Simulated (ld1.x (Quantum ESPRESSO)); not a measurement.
How hard is this hydrogen ultrasoft potential?

- Element: hydrogen (H)
- Generator: ld1.x (Quantum ESPRESSO) 7.5
- Type: ultrasoft
- Functional: PBE
- Relativity: non-relativistic
- Frozen core: none
- Valence charge: 1
- Reference configuration: 1s0.5 (charge +0.5)
- Partial waves: 1s (bound): rcut 1.00, rcutus 1.20 bohr; 1s channel at 0.65 Ry: rcut 1.00, rcutus 1.20 bohr
- Local potential: all-electron potential smoothed inside 0.95 bohr (lloc = -1)
- Core correction: none
- Augmentation charge: PSQ, radius 0.85 bohr

The pseudo-atom Hamiltonian at the reference potential is diagonalised in spherical Bessel functions j_l(qr) that vanish at 20 bohr, with q² up to the cutoff. All-electron valence levels (Ry): 1s -0.9320.

Problem. How do the lowest levels (Ry) of each channel move with the cutoff, and are there ghosts?

Solution.

```tsv
cutoff (Ry)	s #1	s #2	p #1	p #2	d #1	f #1	f #2	Σ f·Δε (mRy)
8	-0.8802	-0.1238	-0.1196	-0.0127	-0.0091	0.0429	0.1695	25.9
12	-0.9113	-0.1273	-0.1198	-0.0128	-0.0091	0.0429	0.1695	10.4
15	-0.9196	-0.1282	-0.1199	-0.0128	-0.0091	0.0429	0.1695	6.2
21	-0.9291	-0.1292	-0.1199	-0.0128	-0.0091	0.0429	0.1695	1.4
25	-0.9305	-0.1294	-0.1199	-0.0128	-0.0091	0.0429	0.1695	0.7
35	-0.9319	-0.1295	-0.1199	-0.0128	-0.0091	0.0429	0.1695	0.1
400	-0.9320	-0.1295	-0.1200	-0.0128	-0.0091	0.0429	0.1695	0.0
```

Result: no extra level below or beside the all-electron valence levels (s, p, d, f tested); 10 mRy is reached at 15 Ry and 1 mRy at 25 Ry.

Time and hardware: the calculation behind this needed 0.27 s of wall time on one thread (processor not recorded).
